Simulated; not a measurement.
All-electron atom: Pu IV in [Rn] 5f5. Method: scalar-relativistic Kohn-Sham, LDA (Slater exchange, Perdew-Wang correlation), spin-polarised, spherical densities, finite nucleus; open shells are filled with parallel spins first (spin-orbit coupling, left out, can overturn this in heavy ions); Fermi nuclear charge, rms radius 5.8948 fm; computed with a radial shooting solver on a logarithmic mesh with Libxc functionals.

Unscreened Slater integrals over Kohn-Sham orbitals (eV). They are taken over the spin-up orbitals.

| integral | value |
|---|---|
| F0(5f,5f) | 19.335 |
| F2(5f,5f) | 9.5837 |
| F4(5f,5f) | 6.2311 |
| F6(5f,5f) | 4.5627 |
| F0(5f,6p) | 15.975 |
| F2(5f,6p) | 7.2947 |
| G2(5f,6p) | 5.0312 |
| G4(5f,6p) | 3.6936 |
| F0(5f,6s) | 18.182 |
| G3(5f,6s) | 5.9489 |
| F0(5f,5d) | 22.814 |
| F2(5f,5d) | 10.681 |
| F4(5f,5d) | 6.8345 |
| G1(5f,5d) | 12.564 |
| G3(5f,5d) | 7.7480 |
| G5(5f,5d) | 5.5230 |
| F0(6p,6p) | 14.374 |
| F2(6p,6p) | 7.8846 |
| F0(6p,6s) | 15.648 |
| G1(6p,6s) | 9.7621 |
| F0(6p,5d) | 17.504 |
| F2(6p,5d) | 5.8691 |
| G1(6p,5d) | 1.7302 |
| G3(6p,5d) | 1.6557 |
| F0(6s,6s) | 17.530 |
| F0(6s,5d) | 20.611 |
| G2(6s,5d) | 3.5928 |
| F0(5d,5d) | 29.022 |
| F2(5d,5d) | 15.369 |
| F4(5d,5d) | 10.472 |

Derived for the open shells (J is the average intra-shell exchange parameter used in DFT+U). 5f: F4/F2 = 0.650, F6/F2 = 0.476, J = (286 F2 + 195 F4 + 250 F6)/6435 = 0.7920 eV.

The calculation behind this needed 0.41 s on one thread (processor not recorded).
